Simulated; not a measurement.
Reaction (substitution at a C–O bond): `C=C(F)OC` + `C[SiH2]BN` → `CNB[SiH2]C` + `C=C(O)F`

Computed with an electronic-structure code on PBE0-D4/def2-TZVP structures; ΔE is electronic, products minus reactants. CBS: MP2 limit from def2 TZ/QZ plus the TZ coupled-cluster correction, frozen cores. Functionals use def2-TZVPP. Each species was taken in one conformer, which may not be the lowest.

| level | ΔE (kJ/mol) | difference from CCSD(T)/CBS |
| --- | --- | --- |
| PBE-D4 | -21.3 | -1.2 |
| revPBE-D4 | -21.9 | -1.8 |
| BHLYP-D4 | -15.3 | 4.8 |
| ωB97M-V | -18.0 | 2.1 |
| PBE | -20.2 | -0.1 |
| r2SCAN | -18.0 | 2.1 |
| r2SCANh | -18.4 | 1.7 |
| MP2/def2-TZVPP | -20.8 | -0.7 |
| CCSD/def2-TZVPP | -17.8 | 2.3 |
| MP2/def2-QZVPP | -22.0 | -1.9 |
| CCSD(T)/CBS | -20.1 | 0 |

Largest T1 diagnostic among the species: 0.013.

Leaving LDA and LC-ωPBE aside and taking each functional with its dispersion term where it has one, the values spread over 6.6 kJ/mol, from revPBE-D4 to BHLYP-D4. LDA lies −4.5 kJ/mol from PBE without D4. In def2-TZVPP, CCSD(T) changes the Hartree–Fock value by −8.9 kJ/mol (the triples alone add −0.5 kJ/mol) and MP2 changes it by −11.3 kJ/mol.

CCSD(T)/CBS has its own doubt, a few kJ/mol and more with outer-core shells, so smaller differences from it don't rank the levels.

Wall-clock times of runs on species here (7 to 15 atoms): revPBE-D4/def2-TZVPP single point (4 runs), 1.4 to 3 s each; CCSD(T)/def2-TZVPP single point (4 runs), 36 s to 10 min each. They ran on 2 to 4 threads of various Arm Neoverse and Intel Xeon processors. The hosts were shared, and the program was a development build.
